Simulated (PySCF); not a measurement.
# NQR parameters of Ag(PMe3)(CN) (C[P](C)(C)->[Ag][C]#N, C₄H₉AgNP)

Geometry:
```tsv
atom	x (Å)	y (Å)	z (Å)
Ag1	0.003	-0.008	-2.253
P2	-0.004	-0.003	0.121
C3	-0.980	1.343	0.880
C4	-0.685	-1.516	0.887
C5	1.643	0.167	0.893
H6	-0.958	1.284	1.979
H7	-2.021	1.277	0.532
H8	-0.575	2.314	0.558
H9	-1.727	-1.652	0.564
H10	-0.109	-2.388	0.546
H11	-0.648	-1.461	1.986
H12	2.286	-0.664	0.567
H13	2.108	1.106	0.560
H14	1.572	0.164	1.992
C15	0.022	-0.006	-4.290
N16	0.040	0.011	-5.455
```

[PySCF integrals, density fitting: field gradients with picture change; PBE0/pcSseg-1 (x2c-TZVPall-2c with s functions decontracted on Ag), spin–orbit X2C-1e with SNSO screening, gas phase, finite nuclei, structure from PBE0-D3(BJ)/def2-SVP]

Quadrupole moments (barn): 14N 0.02044.

(1) Give Vzz, the asymmetry η and eQq/h.

(2) What do the heavy atoms' gradients become without picture change?

Results:

(1) 
| nucleus | atoms | Vzz (au) | η | eQq/h (MHz) |
| --- | --- | --- | --- | --- |
| 14N | N16 | -1.052 | 0.00 | -5.05 |

(2) 
```tsv
atoms	with picture change	without
Ag1	-3.417	-3.972
```

Vzz in au. Without picture change the untransformed operator acts on decoupled orbitals, whose amplitude near the nucleus is too large.

Cost: the PySCF run behind this (16 atoms in its input) needed 6.4 min of wall time on one thread of Arm Neoverse V1, with a peak memory of 1.8 GiB. The host was shared with other jobs, which can slow a run.
